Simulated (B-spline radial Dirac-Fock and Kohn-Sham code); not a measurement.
## Radiative decay of the L2 hole in No⁺

System: No⁺ in the configuration [Rn] 5f14 7s1.

Model: one-electron (LDA, Dirac) transition rates at Dirac-Fock energies. Program: a radial atomic solver.

```
 line  multipole  energy (eV)  rate (s⁻¹)  share (%)
L2-M1         E1      20572.1    2.32e+14       2.15
L2-M3         E2      22544.3    1.43e+13      0.133
L2-M4         E1      23225.7    8.00e+15       74.3
L2-N1         E1      26153.1    6.59e+13      0.612
L2-N3         E2      26782.7    4.65e+12     0.0432
L2-N4         E1      27107.5    1.96e+15       18.2
L2-N6         E2      27610.6    1.58e+13      0.147
L2-O1         E1      27762.3    1.87e+13      0.173
L2-O4         E1      28089.1    4.41e+14       4.09
L2-P1         E1            –    3.74e+12     0.0347
```

The listed lines hold 99.9 % of the radiative rate. A dash stands for an energy that rests on an unreliable hole state. The radiative width is 7.09 eV in the length form and 7.28 eV in the velocity form; the two differ because the transition energies are not eigenvalue differences of the potential that gave the orbitals.

Values without a named source are computed, but for edge energies of neutral atoms, which are taken from tables.
